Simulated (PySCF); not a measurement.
BeH4Si, SMILES [SiH3][BeH]. Atoms are numbered in the order given.

```xyz
6

Be     0.0000     0.0000    -1.7037
H      0.0000     0.0000    -3.0346
Si     0.0000     0.0000     0.4804
H      1.1943     0.6895     1.0413
H      0.0000    -1.3791     1.0413
H     -1.1943     0.6895     1.0413
```

Geometry: B3LYP-D3(BJ)/def2-TZVP.

These are PySCF with M06-2X/def2-TZVPD values and carry that method's errors.

Mulliken values depend strongly on the basis, most of all with diffuse functions as here. ESP charges are fitted to the potential on shells at 1.4 to 2.0 van der Waals radii. Atomic charges (e):

```csv
atom,Mulliken,ESP fit,meta-Löwdin,IAO
Be1,-0.03,0.48,0.98,1.15
H2,0.07,-0.28,-0.50,-0.60
Si3,0.15,-0.10,-0.24,-0.23
H4,-0.06,-0.03,-0.08,-0.11
H5,-0.06,-0.03,-0.08,-0.11
H6,-0.06,-0.03,-0.08,-0.11
```
